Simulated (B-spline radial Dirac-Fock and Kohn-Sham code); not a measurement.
**Pa⁸⁸⁺: scattering cross sections and density moments**

System: Pa⁸⁸⁺, [He] 2s1.

Level of theory: Dirac-Fock densities; a radial B-spline solver.

* Sum of ⟨r⟩: 0.08284 bohr
* Sum of ⟨r²⟩: 0.004202 bohr²
* Sum of ⟨1/r⟩: 272.72 per bohr
* Langevin diamagnetic susceptibility: -0.00333 × 10⁻⁶ cm³/mol
* Lamb shielding (α²/3)Σ⟨1/r⟩: 4841 ppm

Coherent scattering is the Thomson cross section weighted by f₀², without anomalous dispersion; incoherent scattering is Klein-Nishina weighted by S. The Lamb formula is the non-relativistic shielding expression. Electron correlation is left out. A dash stands where the photon energy is too low for the impulse approximation behind that column.

```
hν (keV)  coherent (b)  incoherent (b)  incoherent per electron (b)
       1         5.987               –                            –
       5         5.977               –                            –
      10         5.947               –                            –
      30         5.650               –                            –
      50         5.153               –                            –
     100         3.799               –                            –
     200         2.253          0.5699                        0.190
     500        0.7540          0.6401                        0.213
```

Values without a named source are computed, but for edge energies of neutral atoms, which are taken from tables.
